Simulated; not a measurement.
Results of a calculation; reference values are marked as such.
Question: Level of theory: scalar-relativistic Kohn-Sham, PBE, spin-polarised, spherical densities, finite nucleus; open shells are filled with parallel spins first (spin-orbit coupling, left out, can overturn this in heavy ions); Fermi nuclear charge, rms radius of each element as measured or else 0.836 A^(1/3) + 0.57 fm (a radial shooting solver on a logarithmic mesh with Libxc functionals). Each species is in its NIST ground configuration. Rank Tl3+, Pt3+, W3+, Os3+, Au3+, Ta3+, Bi3+, Po3+, Hg3+, Pb3+, Ir3+, Hf3+, Re3+, At3+, Rn3+ by Delta-SCF ionisation energy (eV), largest first.

Answer: Tl3+ 51.598, Hg3+ 49.159, Au3+ 46.657, Bi3+ 45.121, Pt3+ 44.075, Pb3+ 42.932, Os3+ 42.921, Ir3+ 41.394, Rn3+ 40.560, Re3+ 40.554, W3+ 38.130, At3+ 37.767, Ta3+ 35.638, Po3+ 34.838, Hf3+ 33.069.

Run times: 30 timed runs behind this needed 0.25 to 0.28 s of wall time each (median 0.27 s), on one thread (processor not recorded).
